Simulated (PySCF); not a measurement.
Isomers of C4H13NOSi2, from PBE0-D3(BJ)/def2-SVP geometry optimisation, gas phase in PySCF. One conformer each, no zero-point energy, no frequencies.

**Question.** Which is lower in electronic energy at this level?
A. `[CH3:1][O:2][CH2:3][Si@H:4]1[CH2:5][CH2:6][SiH2:7][NH:8]1` with C1–O2–C3–Si4 180°, O2–C3–Si4–C5 -46°, C3–Si4–C5–C6 145°, Si4–C5–C6–Si7 -34°, C5–C6–Si7–N8 29°, C6–Si7–N8–Si4 -12°: A = 2509, B = 790.0, C = 770.9 MHz, dipole 1.57 D
B. `[CH3:1][O:2][SiH2:3][N:4]([SiH3:5])[CH:6]1[CH2:7][CH2:8]1` with C1–O2–Si3–N4 162°, O2–Si3–N4–Si5 104°, Si3–N4–C6–C7 -133°: A = 1890, B = 959.9, C = 712.8 MHz, dipole 1.21 D

**Answer.** A. That is `C(OC)[Si@H]1CC[SiH2]N1`, 11.6 kcal/mol below the other.

```
                SMILES                                              mapped SMILES      E (Eh)  relative (kcal/mol)  relative (kJ/mol)  dipole (D)
  COC[Si@H]1CC[SiH2]N1  [CH3:1][O:2][CH2:3][Si@H:4]1[CH2:5][CH2:6][SiH2:7][NH:8]1  -868.29630                  0.0                0.0        1.57
CO[SiH2]N([SiH3])C1CC1  [CH3:1][O:2][SiH2:3][N:4]([SiH3:5])[CH:6]1[CH2:7][CH2:8]1  -868.27780                 11.6               48.6        1.21
```

As drawn, the lower has an N–H bond and an Si–C bond, which the higher lacks; the higher has a three-membered ring and an Si–O bond, which the lower lacks.

Time and hardware: of two timed runs behind this (PBE0-D3(BJ)/def2-SVP geometry optimisation; inputs of 21 atoms), the shorter took 2.2 min of wall time and the longer 11 min, on one thread of Intel Xeon Platinum 8488C (where recorded). Some hosts were shared, so the times are rough.
